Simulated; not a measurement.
An input meant for [II2]- (I₃⁻) (charge -1, singlet).

```yaml
crystal:
  periodic: [false, false, false]
  atoms:
    - {symbol: I, position_ang: [-0.000086, -0.000050, 0.000067]}
    - {symbol: I, position_ang: [-0.019007, -0.023914, 2.996920]}
    - {symbol: I, position_ang: [0.019093, 0.023964, -2.996987]}
basis:
  gaussian: {orbitals: def2-mTZVP}
total_charge: -1
hamiltonian: {xc: {name: HF}}
correlation: {active_space: {window: {electrons: 6, orbitals: 2}}}
output: {forces: true}
```

```sh
$ dft run in.yaml --threads 4 --pin off --events-out ev --progress --plain --max-ram 3916MiB
```

Output, abridged:

```
Functional definition: HF
1002 factors; integrals over basis functions are off by at most 9.3e-5 eV
mean field evaluation 1: about -24213.1321 eV, gradient 1.4e1 eV
mean field evaluation 2: about -24213.2692 eV, gradient 1.4e1 eV
mean field evaluation 4: about -24213.9877 eV, gradient 1.3e0 eV
mean field evaluation 8: about -24214.0051 eV, gradient 1.5e-4 eV
mean field -24214.00514138 eV, -889.8482761036 hartree, gradient 5.1e-6 eV, S^2 0.000000; 0 other end points of the search recorded, 0 dependent functions left out
reference -24214.00514138 eV, -889.8482761036 hartree; 38, 38 occupied and 70, 70 virtual orbitals, 1002 factors
Error: 6 electrons in 2 orbitals form no window around the highest filled level of the reference
```

Q: Something in this input is off. What?

A: The active space doesn't fit the electrons. The run stopped with an error.

Cost: the calculation behind this (3 atoms in its input) lasted 3 s of wall time on 4 threads of Intel Xeon at 2.5 GHz. The host was shared, and the program was a development build.
